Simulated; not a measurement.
Results of a calculation; reference values are marked as such.
Species: the thorium ion Th11+. Configuration: [Xe] 4f14 5d10 6s1. Level of theory: Dirac Kohn-Sham, PBE, spin-unpolarised, spherical densities, finite nucleus; Fermi nuclear charge, rms radius 5.7848 fm (a radial shooting solver on a logarithmic mesh with Libxc functionals).

Unscreened Slater integrals over Kohn-Sham orbitals (hartree). Large and small components are both included. Empty in this configuration: 6p1/2.

| integral | value |
|---|---|
| F0(6s1/2,6s1/2) | 0.64655 |
| F0(6s1/2,5d5/2) | 0.74481 |
| G2(6s1/2,5d5/2) | 0.14180 |
| F0(6s1/2,5d3/2) | 0.74934 |
| G2(6s1/2,5d3/2) | 0.13005 |
| F0(6s1/2,5p3/2) | 0.76594 |
| G1(6s1/2,5p3/2) | 0.082230 |
| F0(6s1/2,6p1/2) | 0.62481 |
| G1(6s1/2,6p1/2) | 0.43310 |
| F0(5d5/2,5d5/2) | 0.98350 |
| F2(5d5/2,5d5/2) | 0.52513 |
| F4(5d5/2,5d5/2) | 0.35900 |
| F0(5d5/2,5d3/2) | 0.99651 |
| F2(5d5/2,5d3/2) | 0.53125 |
| G2(5d5/2,5d3/2) | 0.52984 |
| G4(5d5/2,5d3/2) | 0.36227 |
| F0(5d5/2,5p3/2) | 1.0448 |
| F2(5d5/2,5p3/2) | 0.55179 |
| G1(5d5/2,5p3/2) | 0.69265 |
| G3(5d5/2,5p3/2) | 0.43823 |
| F0(5d5/2,6p1/2) | 0.70839 |
| G3(5d5/2,6p1/2) | 0.10211 |
| F0(5d3/2,5d3/2) | 1.0103 |
| F2(5d3/2,5d3/2) | 0.53871 |
| F0(5d3/2,5p3/2) | 1.0612 |
| F2(5d3/2,5p3/2) | 0.56393 |
| G1(5d3/2,5p3/2) | 0.71408 |
| G3(5d3/2,5p3/2) | 0.45212 |
| F0(5d3/2,6p1/2) | 0.71233 |
| G1(5d3/2,6p1/2) | 0.10202 |
| F0(5p3/2,5p3/2) | 1.1228 |
| F2(5p3/2,5p3/2) | 0.60742 |
| F0(5p3/2,6p1/2) | 0.72678 |
| G2(5p3/2,6p1/2) | 0.067533 |
| F0(6p1/2,6p1/2) | 0.60588 |

The run behind this needed 0.31 s of wall time on one thread (processor not recorded).
